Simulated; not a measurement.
`C=C=C(Cl)O[SiH3]` + silanol → disiloxane + `C=C=C(O)Cl` at 700 K and 1 bar (ligand exchange at the Si–O bond).

Program: an electronic-structure code. Geometries: PBE0-D4/def2-TZVP. ΔE: electronic, gas phase. CBS: MP2 limit from def2 TZ/QZ plus the TZ coupled-cluster correction, frozen cores. Each species was taken in one conformer, which may not be the lowest.

| species | CCSD(T)/CBS energy (Eh) | H − E (kJ/mol) | S (J/(mol·K)) |
| --- | --- | --- | --- |
| `C=C=C(Cl)O[SiH3]` | -941.14274 | 262.7 | 503.9 |
| `O[SiH3]` | -366.69042 | 144.6 | 321.7 |
| `[SiH3]O[SiH3]` | -657.01000 | 210.4 | 431.2 |
| `C=C=C(O)Cl` | -650.83058 | 198.0 | 408.0 |

H − E and S are ideal-gas, rigid-rotor, harmonic terms from PBE0-D4/def2-TZVP, for one conformer and one mirror image of each species. 1 Eh = 2625.50 kJ/mol, R = 8.31446 J/(mol·K).

Problem. By hand: ΔE, ΔH, ΔS and ΔG.

Solution. ΔE = (-657.01000) + (-650.83058) − (-941.14274) − (-366.69042) = -0.00742 Eh = -19.5 kJ/mol. Δ(H − E) = 210.4 + 198.0 − 262.7 − 144.6 = 1.1, so ΔH = -18.4 kJ/mol. ΔS = 431.2 + 408.0 − 503.9 − 321.7 = 13.6 J/(mol·K). ΔG = -18.4 − 700 × (13.6)/1000 = -27.9 kJ/mol.

Problem. By hand: the equilibrium constant, and the temperature at which ΔG would vanish if ΔH and ΔS stayed fixed.

Solution. log₁₀ K = −ΔG/(RT ln 10) = 2.1. ΔH and −TΔS have one sign here, so there is no such temperature.

TΔS isn't small against ΔH here. A doubt of 5 kJ/mol in ΔE shifts log₁₀ K by 0.4 here. Other conformers and mirror images would add mixing entropy, several J/(mol·K) or more a flexible species. Modes under 60 cm⁻¹, often nearly free rotors, make the harmonic entropy too high. These are equilibria of isolated gas molecules and say nothing of rates. Largest T1 diagnostic: 0.012 (customary marks: 0.02 for closed shells, 0.045 for open ones).

Wall-clock times of runs on species here (6 to 11 atoms): PBE0-D4/def2-TZVP relaxation (4 runs), 6 s to 2.2 min each; PBE0-D4/def2-TZVP vibrational analysis (4 runs), 22 s to 3 min each. They ran on 2 to 4 threads of Arm Neoverse V1 or Arm Neoverse V2 (where recorded). Some hosts were shared, and the program was a development build.
